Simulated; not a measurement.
Reactions of CH₆O₂Si₂ (`O[SiH]1OC[SiH2]1`).

Program: an electronic-structure code. Geometries: PBE0-D4/def2-TZVP. ΔE: electronic, gas phase. CCSD(T)/CBS is the MP2 limit (def2-TZVPP, def2-QZVPP) plus CCSD(T) − MP2 in def2-TZVPP, frozen cores. This one scheme is used for every species, atoms too. For atomizations the MP2-based limit and the directly extrapolated one differ by several kJ/mol either way, and by 10 to 25 for some Ge, Se and Sn compounds, so smaller differences from it don't rank the levels. DFT in def2-TZVPP. No spin–orbit coupling; open shells (•) take unrestricted orbitals. Spin–orbit coupling would lower the free atoms: a little for C, O, Si. Elements past krypton have def2 core potentials. Bonds to Sb are less sure, by a few kJ/mol each and by 10 to 20 or more in all where they break to atoms, as the def2 sets lack core-valence functions. Each species was taken in one conformer, which may not be the lowest.

| reaction | CCSD(T)/CBS(def2) (kJ/mol) |
| --- | --- |
| `O[SiH]1OC[SiH2]1` + SiH₄ → `[SiH3][SiH]1OC[SiH2]1` + H₂O | ? |
| `O[SiH]1OC[SiH2]1` + `[F][Sb]([SiH3])[SiH3]` → `[SiH3][SiH]1OC[SiH2]1` + `[OH][Sb]([F])[SiH3]` | 115 |
| `O[SiH]1OC[SiH2]1` → `C1O[SiH2]O[SiH2]1` | -164 |
| `O[SiH]1OC[SiH2]1` → `O=CO[SiH2][SiH3]` | 72 |
| `O[SiH]1OC[SiH2]1` → `[SiH3]C1O[SiH2]O1` | 80 |
| `O[SiH]1OC[SiH2]1` + H₂ → `C1O[SiH2][SiH2]1` + H₂O | 88 |
| `O[SiH]1OC[SiH2]1` → C• + 6 H• + 2 O• + 2 Si• | ? |

Task: Fill in the missing values. (An estimate is asked.)

Result: The calculation gave: `O[SiH]1OC[SiH2]1` + SiH₄ → `[SiH3][SiH]1OC[SiH2]1` + H₂O: +105.4 kJ/mol; `O[SiH]1OC[SiH2]1` → C• + 6 H• + 2 O• + 2 Si•: +4011.2 kJ/mol.

Largest T1 diagnostic: 0.016, for `O=CO[SiH2][SiH3]`.

Wall-clock times of runs on species here (2 to 13 atoms): CCSD(T)/def2-QZVPP single point (3 runs), 0.15 to 12 s each on 2 threads; PBE0-D4/def2-TZVP vibrational analysis (10 runs), 0.15 s to 6 min each on 2 to 4 threads. They ran on various Arm Neoverse and Intel Xeon processors (where recorded). Some hosts were shared, and the program was a development build.
